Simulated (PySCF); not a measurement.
Members of one family of related compounds. Computed, not measured: PySCF 2.14.0, density-fitted response routines, TDDFT wB97X-D/def2-SVPD, vertical, gas phase, core orbitals frozen in the response. Geometries: PBE0-D3(BJ)/def2-SVP; one conformer of each isolated species. Triplets are in the Tamm–Dancoff approximation. 'Strongest' means the level of largest summed f among the lowest 15 singlets; it needn't be the same kind of state in each. Relativistic effects are left out although some hold elements past zinc.

Question: Rank by computed energy of the strongest computed level, lowest first.
A. Cu(CNMe)Br, `C[N+]#[C-]->[Cu][Br]`
B. Cu(CNMe)(N(SiH3)2), `C[N+]#[C-]->[Cu][N]([SiH3])[SiH3]`
C. Cu(CNMe)F, `C[N+]#[C-]->[Cu][F]`
D. Cu(CNMe)(OMe), `C[N+]#[C-]->[Cu][O]C`
E. Cu(CNMe)(CF3), `C[N+]#[C-]->[Cu][C](F)(F)F`
F. Cu(CNMe)H, `[H][Cu]<-[C-]#[N+]C`
G. Cu(CNMe)(SiH3), `C[N+]#[C-]->[Cu][SiH3]`

Answer: D (4.47 eV), A (5.48 eV), B (5.71 eV), C (5.90 eV), G (6.10 eV), F (6.53 eV), E (6.80 eV).

```json
{"SMILES": "C[N+]#[C-]->[Cu][O]C", "strongest (eV)": "4.47", "first f ≥ 0.01 (nm)": "301", "α (au)": "76.4", "f (strongest)": "0.11", "HOMO (eV)": "-7.46", "S1 mainly": "H→L (88%)"}
{"SMILES": "C[N+]#[C-]->[Cu][Br]", "strongest (eV)": "5.48", "first f ≥ 0.01 (nm)": "252", "α (au)": "80.1", "f (strongest)": "0.36", "HOMO (eV)": "-8.48", "S1 mainly": "H-1/H→L/L+1 (≥67%)"}
{"SMILES": "C[N+]#[C-]->[Cu][N]([SiH3])[SiH3]", "strongest (eV)": "5.71", "first f ≥ 0.01 (nm)": "270", "α (au)": "121.0", "f (strongest)": "0.19", "HOMO (eV)": "-7.83", "S1 mainly": "H→L (85%)"}
{"SMILES": "C[N+]#[C-]->[Cu][F]", "strongest (eV)": "5.90", "first f ≥ 0.01 (nm)": "268", "α (au)": "53.7", "f (strongest)": "0.26", "HOMO (eV)": "-9.10", "S1 mainly": "H→L/L+1 (≥91%)"}
{"SMILES": "C[N+]#[C-]->[Cu][SiH3]", "strongest (eV)": "6.10", "first f ≥ 0.01 (nm)": "305", "α (au)": "94.6", "f (strongest)": "0.62", "HOMO (eV)": "-7.68", "S1 mainly": "H→L/L+1 (≥89%)"}
{"SMILES": "[H][Cu]<-[C-]#[N+]C", "strongest (eV)": "6.53", "first f ≥ 0.01 (nm)": "308", "α (au)": "63.3", "f (strongest)": "0.39", "HOMO (eV)": "-7.78", "S1 mainly": "H→L/L+1 (≥89%)"}
{"SMILES": "C[N+]#[C-]->[Cu][C](F)(F)F", "strongest (eV)": "6.80", "first f ≥ 0.01 (nm)": "290", "α (au)": "69.8", "f (strongest)": "0.26", "HOMO (eV)": "-8.46", "S1 mainly": "H→L/L+1 (86%)"}
```

H and L stand for HOMO and LUMO. A slash joins orbitals within 0.01 eV of each other, whose weights are summed (≥ marks a lower bound).

Run times: 7 timed runs behind this (TDDFT wB97X-D/def2-SVPD; inputs of 8 to 16 atoms) needed 14 s to 3.1 min of wall time each (median 50 s), on one thread of various AMD EPYC, Arm Neoverse and Intel Xeon processors (where recorded). Some hosts were shared with other jobs.
